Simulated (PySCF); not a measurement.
F4H2SSi2. Atoms are numbered in the order given.

```xyz
9

Si     1.8004     0.3129     1.0192
F      2.1907    -1.2265     0.6952
S      0.5954     1.1214    -0.5876
Si    -1.1159    -0.0920    -0.3918
F     -2.4423     0.7933    -0.2439
F     -0.9981    -1.0264     0.9110
F     -1.3301    -1.0440    -1.6604
H      1.0858     0.3521     2.3112
H      3.0231     1.1454     0.9887
```

Coordinates come from a B3LYP-D3(BJ)/def2-SVP optimisation. The structure was generated by enumeration, and PubChem lists no compound with its InChIKey, so it may never have been made. One conformer was computed; it need not be the lowest.

Method: M06-2X/def2-TZVP in PySCF.

Atomic charges (e):

| atom | IAO | meta-Löwdin | Löwdin |
|---|---|---|---|
| Si1 | 1.07 | 0.94 | -0.01 |
| F2 | -0.55 | -0.51 | -0.02 |
| S3 | -0.45 | -0.40 | 0.34 |
| Si4 | 1.77 | 1.63 | -0.33 |
| F5 | -0.53 | -0.49 | 0.03 |
| F6 | -0.53 | -0.50 | 0.03 |
| F7 | -0.53 | -0.49 | 0.03 |
| H8 | -0.13 | -0.09 | -0.03 |
| H9 | -0.13 | -0.09 | -0.03 |

Computed Mayer and Wiberg (Löwdin basis) orders of the bonds:
```tsv
bond	Mayer	Wiberg
Si1–F2	1.07	1.71
Si1–S3	1.07	1.47
S3–Si4	1.22	1.57
Si4–F5	1.13	1.73
Si4–F6	1.10	1.69
Si4–F7	1.14	1.73
Si1–H8	0.95	0.95
Si1–H9	0.95	0.95
```
